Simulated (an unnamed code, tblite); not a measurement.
Forces on W(CH)(NH2)3 (CH7N3W) at its PBE0-D4/def2-SVP geometry. Charge 0, multiplicity 1.

In the def2 sets W takes a core potential; there is no spin–orbit coupling. The xTB rows come from tblite. The restricted singlet is unstable towards broken spin symmetry in Hartree–Fock (as tested in another run); at PBE0-D4/def2-TZVP this wasn't settled.

GFN1-xTB (tblite), largest force 11.96 eV/Å:

```xyz
12
positions Å, forces eV/Å
W    -0.026    0.022    0.000    9.131   -7.722    0.109
C    -1.357    1.148   -0.016   -8.806    7.447   -0.105
H    -2.191    1.853   -0.026    0.195   -0.165    0.002
N    -0.507   -1.215    1.443    0.133    0.537   -0.571
H     0.086   -2.002    1.701   -0.171    0.162   -0.018
H    -1.331   -1.199    2.033    0.207   -0.158   -0.012
N     1.521    1.168    0.371   -0.669   -0.404   -0.148
H     1.536    2.171    0.517    0.186   -0.182   -0.001
H     2.466    0.794    0.444   -0.193    0.137   -0.006
N    -0.073   -0.748   -1.803   -0.039    0.353    0.711
H     0.595   -1.454   -2.107   -0.176    0.157    0.017
H    -0.718   -0.538   -2.557    0.202   -0.163    0.021
```

GFN2-xTB (tblite), largest force 7.89 eV/Å:

```
W 6.027 -5.097 0.072
C -5.996 5.070 -0.071
H 0.209 -0.176 0.002
N -0.180 0.257 -0.094
H 0.131 -0.192 0.074
H -0.144 -0.127 0.218
N -0.309 0.105 -0.026
H 0.163 0.234 0.056
H 0.232 -0.074 0.020
N -0.207 0.227 0.112
H 0.153 -0.169 -0.088
H -0.079 -0.057 -0.274
```

PBE0-D4/def2-TZVP (unnamed code), largest force 0.35 eV/Å:

```
W -0.251 0.212 -0.002
C -0.106 0.089 -0.002
H 0.255 -0.216 0.003
N -0.027 -0.252 0.241
H -0.167 0.232 -0.082
H 0.265 0.035 -0.225
N 0.311 0.146 0.062
H -0.054 -0.340 -0.056
H -0.278 0.100 -0.023
N 0.045 -0.173 -0.300
H -0.190 0.206 0.097
H 0.196 -0.039 0.286
```

Wall times with 12 atoms in the input: PBE0-D4/def2-TZVP single point in the unnamed code, 4.1 s on 4 threads, on Arm Neoverse V1. The hosts were shared, and the unnamed code was a development build.
